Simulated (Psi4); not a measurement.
H$_{7}$Ge$_{3}$ (SMILES [GeH3][GeH][GeH3]), doublet, at the geometry of the source list. Base run: PBE/3-21G (Psi4 1.11).

The Psi4 input:
```
memory 2 GB

molecule mol {
0 2
  Ge    1.984900    0.321400    0.053100
  Ge    0.009600   -0.180900   -1.316000
  Ge   -2.012900   -0.002400    0.071300
  H     2.630900   -0.850800    0.761900
  H     1.735200    1.317200    1.163700
  H     3.128900    0.945100   -0.706800
  H     0.134900   -1.759900   -1.319400
  H    -2.729500   -1.291300    0.395100
  H    -3.104500    0.861200   -0.525000
  H    -1.777400    0.640300    1.422200
}

set basis 3-21g
set reference uks

energy('pbe')
print_variables()
```

The base run was repeated with changes; each row names its change, and settings that it needs were set with it.

```csv
change,ΔE vs base (kcal/mol),<S^2>,SCF cycles,dipole (D)
base,0.000,0.751,10,0.43
charge = 1; multiplicity = 1,192.4,0.000,10,-
charge = -1; multiplicity = 1,-43.37,0.000,9,-
charge = 2; multiplicity = 2,[?],[?],16,-
charge = 0; multiplicity = 4,[?],[?],13,0.43
charge = 1; multiplicity = 3,221.9,2.002,13,-
charge = 0; multiplicity = 6,273.1,8.752,15,0.95
```

### Question
Fill in the missing entries.

### Answer

- charge = 2; multiplicity = 2, ΔE vs base (kcal/mol): 537.9
- charge = 2; multiplicity = 2, <S^2>: 0.753
- charge = 0; multiplicity = 4, ΔE vs base (kcal/mol): 128.2
- charge = 0; multiplicity = 4, <S^2>: 3.753

Open shells are given as the SCF converged; they aren't shown to be the lowest states, and a large step between rows can be another state.

All states are at the same geometry, so the differences are vertical. Another spin state of an ion may lie lower. Anions depend strongly on diffuse functions, and one that lies above the neutral species isn't bound at this level. A row whose <S^2> is well above S(S+1) is a mixture of spin states.
